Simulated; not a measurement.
Species: the gallium ion Ga+. Configuration: [Ar] 3d10 4s1 4f1 (not the ground configuration).

Calculated with a radial shooting solver on a logarithmic mesh with Libxc functionals: scalar-relativistic Kohn-Sham, LDA (Slater exchange, Perdew-Wang correlation), spin-unpolarised, spherical densities, finite nucleus; Fermi nuclear charge, rms radius 3.9973 fm.

Energy parts (eV):
| part | energy |
|---|---|
| total | -52796.439 |
| kinetic | 53673.436 |
| electron-nucleus | -126828.576 |
| Hartree | 22322.609 |
| exchange-correlation | -1963.909 |

Orbitals (lengths in bohr, moments of r in powers of bohr; <r^-3> diverges for s and p1/2):
orbital  occ.  eigenvalue (eV)    <1/r>     <r^2>    <r^-3>
1s          2        -10227.79    31.25  0.003187         -
2s          2        -1276.929    6.833   0.05617         -
2p          6        -1115.125    6.710   0.04467     889.5
3s          2        -164.4329    2.183    0.4929         -
3p          6        -115.6587    2.031    0.5455     118.1
3d         10         -36.2649    1.661    0.8261     11.83
4s          1         -23.0238   0.6314     4.886         -
4p          0         -14.6665   0.5125     7.320     7.976
4d          0          -5.6198   0.2805     24.79    0.3664
4f          1          -2.4870   0.1292     84.89  0.003483
5s          0          -6.8379   0.2428     32.19         -
5f          0          -1.1480  0.08404     270.0  0.002007

The highest occupied level is 4f at -2.487 eV. The configuration is held as typed, so some empty levels lie below it. The density falls to 0.001 e/bohr^3 at r = 3.35 bohr. Summed over all electrons, <r^2> = 102.7 bohr^2, which gives a Langevin (diamagnetic) susceptibility term of -81.3 x 10^-6 cm^3/mol.

Cost: the run behind this took 0.11 s on one thread (processor not recorded).
